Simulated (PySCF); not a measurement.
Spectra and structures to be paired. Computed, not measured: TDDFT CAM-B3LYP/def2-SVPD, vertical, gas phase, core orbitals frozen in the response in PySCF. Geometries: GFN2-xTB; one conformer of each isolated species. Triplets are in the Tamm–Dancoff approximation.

A. `CCCP1CCC1`
B. `c1c(c(c1OC(C)=O)=O)=O`
C. `C#C[C@@H]1C=C[C@@H]1NC=O`
D. `C1(CCCC1)PC`
E. `C=C[PH](C)(C)C=C`

Lowest singlet levels (six at most, fewer where fewer were computed) with oscillator strengths:

1. 216 nm (f 0.051); 195 nm (f 0.040); 191 nm (f 0.050); 180 nm (f 0.067); 169 nm (f 0.007); 168 nm (f 0.016); T1 4.65 eV
2. 231 nm (f 0.000); 230 nm (f 0.012); 200 nm (f 0.000); 196 nm (f 0.003); 191 nm (f 0.000); 180 nm (f 0.000); T1 4.54 eV
3. 193 nm (f 0.042); 189 nm (f 0.119); 167 nm (f 0.127); 165 nm (f 0.034); 161 nm (f 0.032); 154 nm (f 0.011); T1 5.41 eV
4. 352 nm (f 0.000); 325 nm (f 0.000); 222 nm (f 0.010); 215 nm (f 0.002); 208 nm (f 0.244); 202 nm (f 0.045); T1 3.08 eV
5. 215 nm (f 0.003); 193 nm (f 0.034); 190 nm (f 0.024); 186 nm (f 0.009); 181 nm (f 0.007); 174 nm (f 0.040); T1 4.39 eV

Task: Which spectrum belongs to which structure?

Result: 1 = A, 2 = E, 3 = D, 4 = B, 5 = C.
- A: S1 at 5.73 eV, HOMO→LUMO (88%); Löwdin shares by element: HOMO phosphorus 57%, carbon 28% or more; LUMO (one of a set within 0.03 eV) phosphorus 26%, carbon 24% or more, hydrogen 6% or more (atoms not listed hold the other 43%); HOMO -7.63 and LUMO 1.36 eV.
- B: S1 at 3.52 eV, HOMO→LUMO (72%), HOMO→LUMO+1 (23%); Löwdin shares by element: HOMO oxygen 58% or more, carbon 22% or more (atoms not listed hold the other 19%); LUMO carbon 61% or more, oxygen 12% or more (atoms not listed hold the other 28%); HOMO -8.77 and LUMO -1.22 eV.
- C: S1 at 5.77 eV, HOMO-1→LUMO+3 (23%), HOMO-1→LUMO+4 (15%), HOMO→LUMO+3 (12%); Löwdin shares by element: HOMO oxygen 27%, carbon 20% or more, nitrogen 20% (atoms not listed hold the other 33%); LUMO carbon 63% or more, hydrogen 12% or more (atoms not listed hold the other 25%); HOMO -8.80 and LUMO 0.78 eV.
- D: S1 at 6.42 eV, HOMO→LUMO (65%), HOMO→LUMO+1 (24%); Löwdin shares by element: HOMO phosphorus 62%, carbon 23% or more, hydrogen 7% or more; LUMO hydrogen 14% or more, carbon 13% or more, phosphorus 10% (atoms not listed hold the other 62%); HOMO -8.07 and LUMO 1.25 eV.
- E: S1 at 5.36 eV, HOMO→LUMO+2 (95%); Löwdin shares by element: HOMO carbon 40% or more, phosphorus 21%, hydrogen 9% or more (atoms not listed hold the other 31%); LUMO carbon 49% or more (atoms not listed hold the other 51%); HOMO -7.43 and LUMO 1.33 eV; point group C2v, 4 of its 6 listed states under f = 0.0005.
A and C have S1 within 0.04 eV of each other; their strongest listed levels stand at 6.89 eV (f 0.067) and 7.14 eV (f 0.040).

Run times: 5 timed runs behind this (TDDFT CAM-B3LYP/def2-SVPD; inputs of 14 to 20 atoms) took 61 s to 4.6 min of wall time each (median 73 s), on one thread of Arm Neoverse V1 or Intel Xeon at 2.5 GHz (where recorded). Some hosts were shared, so the times are rough.
